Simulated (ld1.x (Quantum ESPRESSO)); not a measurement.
Results of a calculation; reference values are marked as such.
# Pseudopotentials across the periodic table

Generated with ld1.x 7.5 (TM, RRKJ, ultrasoft, PAW), atompaw 4.2 or ONCVPSP 4.0.1. The cutoff is in Ry: for ld1.x and atompaw files where the sum of valence levels is converged to 10 mRy in a Bessel basis, for ONCV files where the hardest occupied wave has 1 mHa per electron of residual kinetic energy. The error is the largest all-electron minus pseudo excitation energy over each file’s own four to seven test configurations (ionisations up to +4, promotions, holes and added fractions of an electron), all of which were solved. The labels leave out finer settings (local radius, basis sizes, second energies), which also bear on the numbers. Spin-polarised tests are not counted. The rows are a selection from randomly drawn settings: files with unsolved tests, undetermined cutoffs or missed reference levels are left out.

A true bound ghost makes a file unfit for plane-wave use even where its test errors are small: the radial tests pick states by their node count and pass the ghost by.

| element | potential | cutoff (Ry) | largest error (meV) | bound ghosts |
| --- | --- | --- | --- | --- |
| N | TM semilocal, LDA (PZ), scalar-relativistic, rc 0.75/1.45/1.30 (spd), local p, core correction no, reference 2s2 2p3 | 110 | +1206 | none |
| S | TM, BLYP, scalar-relativistic, rc 1.25/1.35/1.10 (spd), local p, core correction no, reference 3s2 3p4 | 45 | +285 | none |
| K | TM, PBE, scalar-relativistic, rc 3.40/1.85/4.20 (spd), local smoothed, core correction yes, reference 3p6 3d0 4s0 4p0 | 25 | -200 | none |
| Ge | TM semilocal, PBE, scalar-relativistic, rc 1.85/2.10/2.10 (spd), local d, core correction no, reference 4s2 4p2 | 25 | +81 | none |
| Rb | TM, LDA (PZ), scalar-relativistic, rc 2.25/2.00/4.20 (spd), local s, core correction no, reference 4s2 4p6 4d1 5s0 5p0 | 25 | +879 | none |
| Cs | TM, PBE, fully relativistic, rc 3.20/4.15/3.45 (spd), local s, core correction no, reference 5d0 6s0.75 6p0 | 6 | +220 | p1/2, p3/2 |

Fill in the row for At: TM, PBE, scalar-relativistic, rc 1.75/1.95 (sp), local s, core correction yes, reference 6s1.75 6p5.25.

cutoff 35 Ry, largest error -361 meV, bound ghosts: none.

Fill in the row for Cu: TM, PBE, scalar-relativistic, rc 1.20/1.15/1.20 (spd), local d, core correction yes, reference 3s2 3p6 3d9 4s0 4p0.

cutoff 180 Ry, largest error +1776 meV, bound ghosts: none.

Run times: 8 timed runs behind this took 0.84 to 3 s of wall time each (median 1.8 s), on one thread (processor not recorded).
